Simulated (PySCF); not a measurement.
Species: CH₁₀GeSi₂.
Cartesian coordinates in Å at the GFN2-xTB level; atoms count from 1:
```
atom  x, y, z in Å
Si1   -1.987    0.214    0.510
C2    -0.908   -0.910   -0.578
Si3    0.730   -0.138   -1.152
Ge4    2.024    0.483    0.689
H5    -2.312    1.440   -0.225
H6    -3.227   -0.492    0.846
H7    -1.259    0.549    1.737
H8    -1.479   -1.216   -1.454
H9    -0.689   -1.825   -0.024
H10    0.453    1.033   -1.993
H11    1.472   -1.103   -1.978
H12    2.046   -0.488    1.838
H13    1.650    1.775    1.357
H14    3.487    0.677    0.405
```

The closed-shell SCF was solved with PySCF and density fitting under several settings on one GFN2-xTB geometry (grid level 2 and gas phase unless stated).

```
                                              settings  basis functions  SCF cycles      E (Eh)  HOMO (eV)  LUMO (eV)  dipole (D)
            PW91/6-31G, fitting basis def2-qzvpp-jkfit               82           9  -2699.7114      -7.27      -0.43        1.17
                                            LDA/STO-3G               51          12  -2662.8249      -2.25       5.16        0.69
B97-2/pcseg-1, grid level 1, energy threshold 1e-11 Eh              127          15  -2700.3851      -8.19      -0.01        1.22
```

Task: Estimate the row for these settings: wB97X/6-31G, grid level 3, fitting basis def2-universal-jkfit.

Result: 
```
                                                     settings  basis functions  SCF cycles      E (Eh)  HOMO (eV)  LUMO (eV)  dipole (D)
wB97X/6-31G, grid level 3, fitting basis def2-universal-jkfit               82           9  -2699.6444     -10.57       2.32        1.12
```

Task: Over all rows, what range does the HOMO–LUMO gap span?

Result: From 6.84 eV (PW91/6-31G, fitting basis def2-qzvpp-jkfit) to 12.89 eV (wB97X/6-31G, grid level 3, fitting basis def2-universal-jkfit). The functional of the narrowest has no exact exchange, that of the widest range-separated exact exchange.

Whole jobs, the steps after the SCF included, on one thread, Arm Neoverse N1 (aarch64), shared host:

| settings | work after the SCF | wall time | peak memory |
| --- | --- | --- | --- |
| PW91/6-31G, fitting basis def2-qzvpp-jkfit | 6 singlets by TDA, polarisability, density and orbital grids written | 22 s | 0.46 GiB |
| LDA/STO-3G | shieldings, density and orbital grids written | 16 s | 0.31 GiB |
| B97-2/pcseg-1, grid level 1, energy threshold 1e-11 Eh | shieldings | 16 s | 0.73 GiB |
| wB97X/6-31G, grid level 3, fitting basis def2-universal-jkfit | spin–spin couplings from 13 perturbed nuclei, spin–dipole term for 2 of them | 30 s | 0.63 GiB |

Cycle counts include a coarse-grid stage where the run had one.

One conformer stands for the species.
